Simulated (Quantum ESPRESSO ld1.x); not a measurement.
Task: These are the eigenvalues of the occupied orbitals of an atom or ion with whole-number occupations (eV). Calculated with ld1.x of Quantum ESPRESSO 7.5: Dirac Kohn-Sham, LDA (Slater exchange, VWN5 correlation), spin-unpolarised, spherical densities, point nucleus.

orbital   eigenvalue
1s1/2    -149922.639
2s1/2     -29188.799
2p1/2     -28221.703
2p3/2     -21728.752
3s1/2      -7619.421
3p1/2      -7183.249
3p3/2      -5646.943
3d3/2      -4991.752
3d5/2      -4701.884
4s1/2      -2071.717
4p1/2      -1870.274
4p3/2      -1449.232
4d3/2      -1140.442
4d5/2      -1066.790
4f5/2       -659.459
4f7/2       -638.750
5s1/2       -503.357
5p1/2       -419.422
5p3/2       -307.727
5d3/2       -187.342
5d5/2       -170.976
6s1/2        -94.269
6p1/2        -68.802
6p3/2        -50.994
5f5/2        -37.978
5f7/2        -35.507

Which element is it, and in what charge state? The configuration may be excited. Open shells, if any, are shared by 2j + 1.

Result: Z = 102, nobelium, charge +3: No3+ in [Rn] 5f13. The list shows which subshells hold electrons but not how many an open one holds; the 1s level, -5509.6 hartree, gives Z - s = 105.0 by -(Z - s)^2/2, which with screening and relativity narrows Z to a few neighbours, and the depths of the outer levels then fix element, charge and occupations together.

Timing: the run behind this took 1.7 s of wall time on one thread (processor not recorded).
